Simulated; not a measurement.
Results of a calculation; reference values are marked as such.
Question: All-electron atom: Sg II in [Rn] 5f14 6d3 7s2 (the NIST ground configuration). Code: a radial shooting solver on a logarithmic mesh with Libxc functionals. Model: Dirac Kohn-Sham, AM05, spin-unpolarised, spherical densities, finite nucleus; open shells fill j = l - 1/2 first; Fermi nuclear charge, rms radius 5.97 fm (estimated from 0.836 A^(1/3) + 0.57 fm).

Spin-orbit splittings of the eigenvalues, e(l+1/2) - e(l-1/2), with zeta = 2 splitting/(2l+1) and mean radii in bohr:

| shell | occ. | splitting (eV) | zeta (eV) | <r> j=l-1/2 | <r> j=l+1/2 |
|---|---|---|---|---|---|
| 2p | 6 | 7961 | 5307 | 0.03524 | 0.04758 |
| 3p | 6 | ? | ? | 0.1093 | 0.1313 |
| 3d | 10 | 346.7 | 138.7 | 0.1122 | 0.1184 |
| 4p | 6 | 529.4 | 352.9 | 0.2489 | 0.2900 |
| 4d | 10 | 90.27 | 36.11 | 0.2821 | 0.2935 |
| 4f | 14 | 25.91 | 7.403 | 0.2738 | 0.2792 |
| 5p | 6 | 145.0 | 96.66 | 0.5177 | 0.6018 |
| 5d | 10 | 21.06 | 8.423 | 0.6469 | 0.6742 |
| 5f | 14 | 3.706 | 1.059 | 0.8531 | 0.8774 |
| 6p | 6 | 25.21 | 16.81 | 1.181 | 1.441 |
| 6d | 3 | 1.577 | 0.6306 | 2.089 | 2.246 |

Estimate the 3p splitting.

Answer: 1900 eV (zeta = 1267 eV).

The calculation behind this needed 0.23 s of wall time on one thread (processor not recorded).
